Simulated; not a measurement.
Gas-phase electronic energies from the program, PBE0-D4/def2-TZVP geometries. CBS: MP2 limit from def2 TZ/QZ plus the TZ coupled-cluster correction, frozen cores. This one scheme is used for every species. One conformer a species, not always the lowest.

Reaction (formal exchange of groups at a C–C bond): `ClCCCCCl` + `[SiH3]P` → `P[SiH2]CCl` + `CCCCl`

| species | CCSD/def2-SVP energy (Eh) |
| --- | --- |
| `ClCCCCCl` | -1075.64309 |
| `[SiH3]P` | -632.65211 |
| `P[SiH2]CCl` | -1130.72075 |
| `CCCCl` | -577.57792 |

Task: Work out ΔE.

Result: ΔE = (-1130.72075) + (-577.57792) − (-1075.64309) − (-632.65211) = -0.00347 Eh = -9.1 kJ/mol. CCSD(T)/CBS gives -23.3 kJ/mol.

Largest T1 diagnostic among the species: 0.013.

At CCSD(T), def2-SVP lies +14.5 kJ/mol from the extrapolated value and def2-TZVPP +3.0 kJ/mol. Leaving LDA and LC-ωPBE aside and taking each functional with its dispersion term where it has one, the values, not all of them listed here, spread over 4.8 kJ/mol, from BLYP-D4 to ωB97X-V. LDA lies +5.6 kJ/mol from PBE without D4. From BLYP to BHLYP (50 % exact exchange), in def2-TZVPP and without D4, ΔE moves by +3.5 kJ/mol.

Wall times of runs on species here: CCSD(T)/def2-TZVPP single point (4 runs), 6 s to 7.6 min each. They ran on 2 threads of AMD EPYC 7R13 or Arm Neoverse V1 (where recorded), plus one NVIDIA H100 GPU for one of the runs. Some shared hosts and GPUs; development build.
